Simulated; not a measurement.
H4Se2Si, SMILES `[SeH][SiH2][SeH]`. Total charge 0; spin multiplicity 1.

```xyz
7

Se    1.842   -0.736   -0.159
Si   -0.125    0.324   -0.579
Se   -1.636    0.200    1.116
H     2.074    0.022    1.078
H     0.047    1.782   -0.785
H    -0.610   -0.324   -1.821
H    -1.593   -1.268    1.148
```

Q: List the harmonic frequencies (cm⁻¹, unscaled) at PBE0-D4/def2-TZVP. (Best estimate.)

A: the program gave: 98, 189, 204, 351, 441, 447, 578, 668, 766, 832, 923, 2231, 2245, 2444, 2444.

Q: Is this a minimum?

A: Yes, all 15 modes are real.

Q: Give the ideal-gas thermochemistry at 298.15 K and 1 bar (rigid rotor, harmonic oscillator; point group C2, symmetry number 2).

A: Zero-point energy 88.9 kJ/mol; H(298) − E = 107.4 kJ/mol; entropy 336.9 J/(mol·K), of which translation 174.3, rotation 112.4, vibration 50.2; G(298) − E = 7.0 kJ/mol. Modes under 100 cm⁻¹ are hindered rotations or soft bends, so the harmonic entropy is rough.

Q: Rotational constants (cm⁻¹)?

A: 0.3302, 0.02872, 0.02692.

Wall times of runs on this molecule (7 atoms): PBE0-D4/def2-TZVP relaxation, 13 s; PBE0-D4/def2-TZVP vibrational analysis, 67 s. They ran on 4 threads of Arm Neoverse V2. The hosts were shared, so the times are rough. The program was a development build.
